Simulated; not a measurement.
Task: The mean radii <r> (bohr) of the occupied orbitals of an atom or ion are listed with their occupations. All-electron calculation, Dirac Kohn-Sham, PBE, spin-unpolarised, spherical densities, finite nucleus; Fermi nuclear charge, rms radius of each element as measured or else 0.836 A^(1/3) + 0.57 fm. Program: a radial shooting solver on a logarithmic mesh with Libxc functionals.

| orbital | occ. | <r> |
|---|---|---|
| 1s1/2 | 2 | 0.01125 |
| 2s1/2 | 2 | 0.04625 |
| 2p1/2 | 2 | 0.03662 |
| 2p3/2 | 4 | 0.04863 |
| 3s1/2 | 2 | 0.1214 |
| 3p1/2 | 2 | 0.1130 |
| 3p3/2 | 4 | 0.1344 |
| 3d3/2 | 4 | 0.1151 |
| 3d5/2 | 6 | 0.1211 |
| 4s1/2 | 2 | 0.2612 |
| 4p1/2 | 2 | 0.2575 |
| 4p3/2 | 4 | 0.2977 |
| 4d3/2 | 4 | 0.2903 |
| 4d5/2 | 6 | 0.3016 |
| 4f5/2 | 6 | 0.2826 |
| 4f7/2 | 8 | 0.2879 |
| 5s1/2 | 2 | 0.5261 |
| 5p1/2 | 2 | 0.5391 |
| 5p3/2 | 4 | 0.6224 |
| 5d3/2 | 4 | 0.6732 |
| 5d5/2 | 6 | 0.7008 |
| 6s1/2 | 2 | 1.141 |
| 6p1/2 | 2 | 1.251 |
| 6p3/2 | 4 | 1.504 |
| 5f5/2 | 6 | 0.9221 |
| 5f7/2 | 8 | 0.9498 |
| 7s1/2 | 1 | 2.712 |

Name the element and its charge. Open shells, if any, are shared by 2j + 1.

Result: Z = 104, rutherfordium, charge +3: Rf3+ in [Rn] 5f14 7s1. The 1s radius gives Z: for a bare nucleus <r> = (2 gamma + 1)/(2Z) with gamma = sqrt(1 - (Z/c)^2), 0.01107 bohr for Z = 104, and screening makes it slightly larger (0.01125 here). The occupations add up to 101, and the charge is Z minus that.

Run time: the calculation behind this needed 0.11 s of wall time on one thread (processor not recorded).
